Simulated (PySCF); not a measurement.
Q: Write Cartesian coordinates for ZrCp2Cl2 (`[Cl][Zr+2]12345678([Cl])(<-[cH]9[cH]->1[cH]->2[cH-]->3[cH]->49)<-[cH]1[cH]->5[cH]->6[cH-]->7[cH]->81`) as optimised with PBE0-D3(BJ)/def2-SVP. (Singlet state.)

A: 
```
atom  x, y, z in Å
Zr1    0.6810   -0.0345   -0.0011
C2    -1.3368    0.2296    1.4704
C3    -0.4124    1.2163    1.8785
C4     0.7017    0.5562    2.4630
C5     0.4722   -0.8304    2.3965
C6    -0.7783   -1.0409    1.7587
H7    -2.3079    0.4124    1.0140
H8    -0.5303    2.2941    1.7714
H9     1.5947    1.0416    2.8518
H10    1.1573   -1.6087    2.7253
H11   -1.2381   -2.0081    1.5571
C12   -1.2051   -0.6098   -1.5344
C13   -0.0575   -1.1840   -2.1211
C14    0.8047   -0.1335   -2.5214
C15    0.1736    1.0927   -2.2101
C16   -1.0589    0.8059   -1.5832
H17   -2.0600   -1.1542   -1.1355
H18    0.1519   -2.2479   -2.2135
H19    1.7914   -0.2507   -2.9665
H20    0.5899    2.0838   -2.3780
H21   -1.7817    1.5412   -1.2319
Cl22   2.3128    1.7415   -0.0075
Cl23   2.1932   -1.9228   -0.0041
```

Orientation and origin are arbitrary. Atoms count from 1 in this order. Zr1 (zirconium bonded to 10 C and 2 Cl) has angles from 32.2° to 168.3°. The C–Zr distances run from 2.497 Å (Zr1–C16) to 2.535 Å (Zr1–C5), a spread of 0.038 Å.

Bonds between heavy atoms (Å): Zr1–C2 2.511, Zr1–C3 2.509, Zr1–C4 2.534, Zr1–C5 2.535, Zr1–C6 2.498, Zr1–C12 2.498, Zr1–C13 2.522, Zr1–C14 2.525, Zr1–C15 2.531, Zr1–C16 2.497, Zr1–Cl22 2.412, Zr1–Cl23 2.419, C2–C3 1.412, C2–C6 1.417, C3–C4 1.421, C4–C5 1.407, C5–C6 1.419, C12–C13 1.411, C12–C16 1.424, C13–C14 1.417, C14–C15 1.414, C15–C16 1.412.

Method used: PySCF, PBE0-D3(BJ)/def2-SVP geometry optimisation, gas phase, def2 core potentials past Kr.

Point group: near Cs, missed by 0.40 Å at most; the miss may be what the optimiser left on a soft mode. Whether it is a minimum is left open (no frequencies). Torsions: Zr1–C2–C3–Zr1 0°, Zr1–C2–C6–Zr1 0°, Zr1–C3–C4–Zr1 0°, Zr1–C4–C5–Zr1 0°, Zr1–C5–C6–Zr1 0°.

Timing: the PBE0-D3(BJ)/def2-SVP geometry optimisation behind this (23 atoms in its input) took 5.9 min on 2 threads of Intel Xeon 6975P-C, with a peak memory of 1.8 GiB. The host was shared with other jobs, which can slow a run.
